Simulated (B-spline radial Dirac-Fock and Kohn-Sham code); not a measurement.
**Photoemission from Np at 13600 eV, detector at θ = 45°, φ = 0°**

System: neutral neptunium in the configuration [Rn] 5f4 6d1 7s2. Method: Dirac-Hartree-Slater photoionisation with a Latter tail; cross sections with all multipoles, angular parameters from the dipole term and its interference with E2. Computed with a radial B-spline solver. Thresholds are tabulated edges, those marked * orbital energies of the model. For linearly polarised light dσ/dΩ = σ/(4π) [1 + β P₂(cos θ) + (δ + γ cos²θ) sin θ cos φ], with θ from the polarisation vector and φ the angle between the beam and the projection of the electron momentum on the plane normal to the polarisation. The dipole factor is 1 + βP₂ and the non-dipole term is the rest of the bracket. Open shells are filled statistically over j.

Input of the calculation (task.json; shells as n, l, electrons):

```json
{"items": [{
  "Z": 93,
  "q": 0,
  "cfg": [[1, 0, 2], [2, 0, 2], [2, 1, 6], [3, 0, 2], [3, 1, 6], [3, 2, 10], [4, 0, 2], [4, 1, 6], [4, 2, 10], [4, 3, 14], [5, 0, 2], [5, 1, 6], [5, 2, 10], [5, 3, 4], [6, 0, 2], [6, 1, 6], [6, 2, 1], [7, 0, 2]],
  "A": 237,
  "rrms": 5.7436,
  "do": "xps",
  "hv": [60, 74.2, 81.2, 100.0, 124.0, 150, 180.0, 184.0, 200, 207.0, 304.0, 343.0, 346.0, 400, 713.0, 753.0, 1300.0, 1330.0, 1830.0, 1940.0, 2984.4, 3390.0, 4000, 5030.0, 6000, 7150.0, 9930.0, 10900.0, 13600.0, 15000],
  "edges": {"K": 118669.0, "L1": 22427.0, "L2": 21600.0, "L3": 17610.0, "M1": 5739.0, "M2": 5366.0, "M3": 4435.0, "M4": 3849.0, "M5": 3664.0, "N1": 1501.0, "N2": 1328.0, "N3": 1085.0, "N4": 816.0, "N5": 771.0, "N6": 414.0, "N7": 403.0, "O1": 338.0, "O2": 274.0, "O3": 206.0, "O4": 109.0, "O5": 101.0}
}]}
```

Run with: `python xray2_run.py task.json out`

```
subshell  threshold (eV)   σ (kb)     β      γ       δ  dipole factor  non-dipole term  dσ/dΩ (kb/sr)
      3s          5739.0     3.14  1.83   0.00  -0.008          1.458           -0.005          0.363
   3p1/2          5366.0     4.41  1.59   0.22   0.001          1.397           +0.077          0.517
   3p3/2          4435.0     7.44  1.72   0.37   0.043          1.430           +0.161          0.942
   3d3/2          3849.0     4.28  1.32   1.46   0.183          1.330           +0.646          0.673
   3d5/2          3664.0     5.30  1.16   1.52   0.204          1.291           +0.681          0.831
      4s          1501.0    0.934  1.84  -0.18  -0.008          1.461           -0.069          0.103
   4p1/2          1328.0     1.16  1.63   0.45  -0.002          1.407           +0.159          0.145
   4p3/2          1085.0     1.89  1.77   0.62   0.036          1.442           +0.246          0.253
   4d3/2           816.0    0.994  1.33   1.64   0.157          1.333           +0.689          0.160
   4d5/2           771.0     1.23  1.13   1.63   0.191          1.282           +0.710          0.194
   4f5/2           414.0    0.131  0.75   1.89   0.480          1.187           +1.009         0.0230
   4f7/2           403.0    0.155  0.71   1.86   0.504          1.177           +1.012         0.0271
      5s           338.0    0.249  1.85  -0.19  -0.008          1.462           -0.075         0.0275
   5p1/2           274.0    0.286  1.63   0.51  -0.003          1.408           +0.179         0.0361
   5p3/2           206.0    0.451  1.78   0.69   0.035          1.444           +0.267         0.0613
   5d3/2           109.0    0.197  1.33   1.67   0.152          1.333           +0.697         0.0319
   5d5/2           101.0    0.241  1.12   1.65   0.188          1.280           +0.716         0.0382
   5f5/2           9.43*  0.00401  0.74   1.89   0.476          1.184           +1.004       0.000699
   5f7/2           8.30*  0.00462  0.70   1.85   0.500          1.174           +1.007       0.000803
      6s          53.83*   0.0519  1.85  -0.20  -0.008          1.462           -0.075        0.00572
   6p1/2          34.95*   0.0507  1.63   0.53  -0.004          1.408           +0.184        0.00642
   6p3/2          24.65*   0.0729  1.78   0.70   0.034          1.444           +0.271        0.00996
   6d3/2           4.31*  0.00140  1.33   1.67   0.151          1.333           +0.699       0.000227
   6d5/2           3.69*  0.00153  1.12   1.65   0.188          1.279           +0.716       0.000243
      7s           5.64*  0.00518  1.85  -0.20  -0.008          1.462           -0.076       0.000572
```
